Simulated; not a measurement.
Values are calculated unless marked as measured or tabulated.
Problem. Cm79+, 17 electrons, occupied as [Ne] 3s2 3p5. Level of theory: scalar-relativistic Kohn-Sham, PBE, spin-polarised, spherical densities, point nucleus; open shells are filled with parallel spins first (spin-orbit coupling, left out, can overturn this in heavy ions) (a radial shooting solver on a logarithmic mesh with Libxc functionals). Some entries of the table are withheld. Estimate them.

| orbital | occ. | eigenvalue (hartree) | r(max) (bohr) | <r> (bohr) |
|---|---|---|---|---|
| 1s up | 1 | -5007.307 | 0.007485 | 0.01277 |
| 1s down | 1 | -5007.117 | 0.007485 | 0.01277 |
| 2s up | 1 | -1160.313 | 0.04494 | (1) |
| 2s down | 1 | -1160.186 | 0.04495 | (2) |
| 2p up | 3 | -995.7862 | 0.03887 | 0.05011 |
| 2p down | 3 | -995.6046 | 0.03888 | 0.05011 |
| 3s up | 1 | -458.4221 | 0.1236 | 0.1309 |
| 3s down | 1 | -457.9300 | 0.1236 | 0.1309 |
| 3p up | 3 | -411.4149 | 0.1259 | (3) |
| 3p down | 2 | -410.9281 | 0.1259 | (4) |

Solution. 
(1) 2s up <r> (bohr): 0.05322
(2) 2s down <r> (bohr): 0.05321
(3) 3p up <r> (bohr): 0.1335
(4) 3p down <r> (bohr): 0.1335

Time and hardware: the run behind this took 0.12 s on one thread (processor not recorded).
